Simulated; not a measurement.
Rf I, 104 electrons, occupied as [Rn] 5f14 6d2 7s2. Method: scalar-relativistic Kohn-Sham, PBE, spin-polarised, spherical densities, finite nucleus; open shells are filled with parallel spins first (spin-orbit coupling, left out, can overturn this in heavy ions); Fermi nuclear charge, rms radius 5.95 fm (estimated from 0.836 A^(1/3) + 0.57 fm); computed with a radial shooting solver on a logarithmic mesh with Libxc functionals.

Normalised radial functions P(r) = r R(r), r in bohr:

```
   r/bohr * 6p up (the largest magnitude, 0.965, reaches the edge; | marks zero)
 0.002381                             *
 0.003279                             |*
  0.00448                             |*
 0.006169                             | *
 0.008496                             | *
   0.0117                             |  *
  0.01611                             |   *
  0.02201                             |    *
  0.03031                             |    *
  0.04174                             | *
  0.05749                           * |
  0.07853                       *     |
   0.1082                       *     |
   0.1489                             |*
   0.2051                             |        *
   0.2825                             |     *
   0.3859                    *        |
   0.5314               *             |
   0.7318                             | *
    1.008                             |                     *
    1.377                             |                          *
    1.896                             |                 *
    2.611                             |       *
    3.596                             | *
    4.952                             *
    6.765                             *
    9.316                             *
```

6p up: eigenvalue -33.590 eV, 4 radial nodes at r = 0.0504, 0.143, 0.322, 0.708 bohr, <r> = 1.46 bohr, 90 % of the charge inside 2.12 bohr.

The run behind this took 3.5 s (wall time) on one thread (processor not recorded).
